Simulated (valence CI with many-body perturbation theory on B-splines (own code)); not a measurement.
## Forbidden lines of Es¹⁸⁺

Calculated by configuration interaction combined with many-body perturbation theory (CI+MBPT): three valence electrons over a frozen Dirac-Fock core [Xe] 4f14 5d10, radial functions for each j: 7 s, 7 p, 7 d, 7 f, 4 g, 2 h, with the one-electron correlation potential Σ1, the two-electron term Σ2, the three-electron term Σ3, Breit, model QED; selected CI, second order for the rest, scaled by the run's own slope (own B-spline code, finite nucleus).

No measured levels were compared; by estimate terms of the open shell hold to a few per cent of their energy, and close levels can change places; configurations with another count of f electrons can be misplaced by thousands of cm⁻¹.

Lines 1 to 37 of 37 in falling wavelength, among levels below 866610 cm⁻¹, chosen from the decays that carry over 1 % of a level's rate. Wavelengths and rates use the calculated energies, so an error of 4000 cm⁻¹ moves a line at 874.3 nm by 35 % and its rate by three times that or more. Electric multipoles are in the length gauge, E1 and E2 with the static RPA response of the core. S is in atomic units (e²a₀⁴ for E2 and M2, e²a₀⁶ for E3), for M1 in squared Bohr magnetons. Weak lines are less certain than strong ones. Lines between different terms over intervals too small for the method are left out, as are lines whose strength nearly cancels.

Levels are named by their leading jj configuration (3d3/2^4 stands for four electrons in 3d with j = 3/2), which in mixed levels can hold well under half, so a name can repeat and another be missing. Letters in brackets count levels of one name in rising energy.

```csv
λ vac (nm),Upper,Lower,Type,A (s⁻¹),S (a.u.)
874.3,(5f5/2 5f7/2 6s) J=13/2,(5f5/2 5f7/2 6s) J=11/2 [b],M1,5.51e+00,1.91e+00
760.1,(5f5/2 5f7/2 6s) J=11/2 [b],(5f7/2^2 6s) J=13/2,M1,6.94e+00,1.36e+00
719.8,(5f7/2^2 6s) J=13/2,(5f5/2 5f7/2 6s) J=11/2 [a],M1,7.03e+01,1.36e+01
654.0,(5f5/2 5f7/2 6s) J=11/2 [b],(5f5/2 5f7/2 6s) J=9/2 [b],M1,2.00e+01,2.49e+00
640.5,(5f7/2^2 6s) J=11/2,(5f5/2 5f7/2 6s) J=11/2 [b],M1,2.63e+01,3.08e+00
586.9,(5f5/2 5f7/2 6s) J=11/2 [a],(5f5/2^2 6s) J=9/2,M1,1.68e+02,1.51e+01
527.8,(5f5/2 5f7/2^2) J=17/2,(5f5/2^2 5f7/2) J=15/2 [b],M1,4.69e+01,4.60e+00
427.4,(5f5/2 5f7/2 6s) J=11/2 [b],(5f5/2 5f7/2 6s) J=9/2 [a],M1,2.09e+01,7.27e-01
424.6,(5f7/2 6s^2) J=7/2,(5f5/2 6s^2) J=5/2,M1,1.51e+02,3.44e+00
406.6,(5f5/2 5f7/2 6s) J=13/2,(5f7/2^2 6s) J=13/2,M1,5.09e+01,1.78e+00
323.6,(5f7/2^2 6s) J=11/2,(5f5/2 5f7/2 6s) J=9/2 [b],M1,1.46e+02,2.19e+00
276.0,(5f5/2 5f7/2^2) J=17/2,(5f5/2^2 5f7/2) J=15/2 [a],M1,7.41e+01,1.04e+00
259.8,(5f5/2 5f7/2 6s) J=13/2,(5f5/2 5f7/2 6s) J=11/2 [a],M1,1.62e+02,1.47e+00
256.3,(5f7/2^2 6s) J=11/2,(5f5/2 5f7/2 6s) J=9/2 [a],M1,1.22e+02,9.17e-01
234.4,(5f7/2^2 6s) J=11/2,(5f5/2 5f7/2 6s) J=11/2 [a],M1,2.20e+01,1.26e-01
226.8,(5f5/2 5f7/2 6s) J=11/2 [b],(5f5/2^2 6s) J=9/2,M1,4.11e+00,2.13e-02
184.4,(6s^2 6p1/2) J=1/2,(5f5/2 6s^2) J=5/2,E2,1.81e+01,6.89e-01
167.5,(5f7/2^2 6s) J=11/2,(5f5/2^2 6s) J=9/2,M1,2.17e+01,4.54e-02
48.44,(5f5/2 6s 6p3/2) J=9/2,(5f7/2 6s 6p1/2) J=9/2,M1,9.27e+03,3.91e-01
46.20,(5f7/2 6s 6p3/2) J=11/2,(5f7/2 6s 6p1/2) J=7/2 [b],E2,2.74e+03,6.19e-01
44.88,(5f5/2 6s 6p3/2) J=9/2,(5f7/2 6s 6p1/2) J=7/2 [a],M1,1.13e+04,3.78e-01
44.77,(5f7/2 6s 6p3/2) J=11/2,(5f7/2 6s 6p1/2) J=9/2,M1,1.07e+05,4.26e+00
44.77,(5f7/2 6s 6p3/2) J=11/2,(5f7/2 6s 6p1/2) J=9/2,E2,9.45e+03,1.82e+00
43.35,(5f5/2 6s 6p3/2) J=9/2,(5f5/2 6s 6p1/2) J=5/2 [b],E2,9.17e+03,1.25e+00
43.18,(5f5/2 6s 6p3/2) J=1/2,(5f5/2 6s 6p1/2) J=3/2,M1,9.64e+04,5.76e-01
42.83,(5f5/2 6s 6p3/2) J=9/2,(5f7/2^2 6s) J=7/2,M1,1.18e+04,3.43e-01
42.44,(5f5/2 6s 6p3/2) J=9/2,(5f5/2 6s 6p1/2) J=7/2,M1,7.62e+04,2.16e+00
42.44,(5f5/2 6s 6p3/2) J=9/2,(5f5/2 6s 6p1/2) J=7/2,E2,9.72e+03,1.20e+00
41.71,(5f7/2 6s 6p3/2) J=11/2,(5f7/2 6s 6p1/2) J=7/2 [a],E2,2.18e+04,2.95e+00
40.74,(6s^2 6p3/2) J=3/2,(6s^2 6p1/2) J=1/2,M1,1.23e+05,1.23e+00
40.74,(6s^2 6p3/2) J=3/2,(6s^2 6p1/2) J=1/2,E2,3.90e+04,1.56e+00
39.49,(5f7/2 6s 6p3/2) J=11/2,(5f5/2 5f7/2 6s) J=13/2,E2,2.61e+03,2.68e-01
38.33,(5f5/2 6s 6p3/2) J=9/2,(5f7/2^2 6s) J=13/2,E2,2.45e+04,1.81e+00
36.22,(6s^2 6p3/2) J=3/2,(5f7/2 6s^2) J=7/2,E2,5.22e+04,1.16e+00
35.99,(5f7/2 6s 6p3/2) J=11/2,(5f7/2^2 6s) J=13/2,E2,2.70e+04,1.75e+00
34.28,(5f7/2 6s 6p3/2) J=11/2,(5f5/2 5f7/2 6s) J=11/2 [a],E2,5.05e+03,2.56e-01
33.37,(6s^2 6p3/2) J=3/2,(5f5/2 6s^2) J=5/2,E2,1.22e+04,1.80e-01
```

Cost: the run behind this took 2.2 min of wall time on one thread of Intel Xeon at 2.3 GHz. The host was shared, so the time is rough.
